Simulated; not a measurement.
Results of a calculation; reference values are marked as such.
Rn I, configuration [Xe] 4f14 5d9.5 6s2 6p6 7p0.5 (fractional occupations, a model configuration). Code: a radial shooting solver on a logarithmic mesh with Libxc functionals. Model: scalar-relativistic Kohn-Sham, exchange-only r2SCAN, spin-unpolarised, spherical densities, finite nucleus; meta-GGA in the generalised Kohn-Sham scheme; Fermi nuclear charge, rms radius 5.6915 fm.

Local quantities along the radius. ELF = 1/(1 + alpha^2) is the electron localisation function; alpha = (tau - tau_W)/tau_unif compares the Pauli kinetic energy density with that of the uniform gas. tau is taken from the large components.

```
   r/bohr * ELF (the largest magnitude, 1, reaches the edge; | marks zero)
0.0006946 |                                                      *
0.0009955 |                                                      *
 0.001416 |                                                      *
 0.002013 |                                                      *
 0.002885 |                                                      *
 0.004102 |                                                      *
 0.005833 |                                                     *
 0.008361 |                                                    *
  0.01189 |                                           *
   0.0169 |                        *
  0.02423 |                   *
  0.03445 |                                  *
  0.04899 |                                       *
  0.07021 |                       *
  0.09984 |                        *
    0.142 |                                      *
   0.2035 |                  *
   0.2893 |                              *
   0.4114 |                                    *
   0.5897 |                *
   0.8384 |                                  *
    1.202 |                       *
    1.709 |                        *
     2.43 |                                         *
    3.483 |                              *
    4.952 |*
    7.041 *
    10.09 |    *
    14.35 |    *
    20.41 | *
    29.25 *
```

On this mesh the ELF has minima near r = 0.020, 0.084, 0.24, 0.59, 1.4, 5.9 bohr, which separate the shells, and maxima near 0.049 (0.73), 0.14 (0.71), 0.34 (0.71), 0.84 (0.65), 2.4 (0.76), 12 (0.10).

The calculation behind this took 0.14 s of wall time on one thread of Intel Xeon Platinum 8375C. The host was shared, so the time is rough.
